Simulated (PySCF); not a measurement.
Cartesian coordinates (Å):
```xyz
37

Ti     0.1781    -0.0160    -0.0566
N      1.5904    -0.2931     1.2088
C      2.5994     0.7442     1.3059
C      1.7657    -1.3742     2.1520
H      2.6446     1.1976     2.3290
H      3.6261     0.3608     1.0769
H      2.3823     1.5649     0.5878
H      2.7437    -1.9008     2.0119
H      1.7469    -1.0153     3.2131
H      0.9565    -2.1235     2.0389
N     -0.4448     1.7939     0.0426
C     -0.7069     2.7218    -1.0344
C     -0.6227     2.3606     1.3657
H     -1.7595     3.1027    -1.0152
H     -0.0420     3.6222    -0.9867
H     -0.5392     2.2352    -2.0163
H      0.0255     3.2583     1.5335
H     -1.6782     2.6856     1.5498
H     -0.3636     1.6123     2.1461
N      0.8339    -0.3660    -1.8234
C      2.2000    -0.5252    -2.2686
C     -0.1537    -0.5724    -2.8651
H      2.3905    -1.5469    -2.6869
H      2.4678     0.2033    -3.0753
H      2.9037    -0.3734    -1.4255
H     -0.0606     0.1758    -3.6929
H     -0.0691    -1.5856    -3.3346
H     -1.1809    -0.4831    -2.4491
N     -1.2715    -1.2035     0.3455
C     -1.1095    -2.5950    -0.0299
C     -2.5602    -0.8969     0.9242
H     -1.1697    -3.2823     0.8519
H     -1.8926    -2.9320    -0.7560
H     -0.1195    -2.7546    -0.5100
H     -3.4034    -1.1362     0.2264
H     -2.7496    -1.4779     1.8623
H     -2.6281     0.1815     1.1721
```
Charge 0, spin multiplicity 1.

Question: Predict the HOMO, LUMO, dipole moment, total energy, charge on the central atom (Mulliken), charge on the central atom (meta-Löwdin) and HOMO–LUMO gap from PySCF with TPSSh-D3(BJ)/def2-TZVP // BP86-D3(BJ)/def2-SVP.

Answer: 
HOMO: -5.14 eV
LUMO: -1.04 eV
dipole moment: 0.01 D
total energy: -37773.93 eV
charge on the central atom (Mulliken): 0.94 e
charge on the central atom (meta-Löwdin): 1.13 e
HOMO–LUMO gap: 4.10 eV
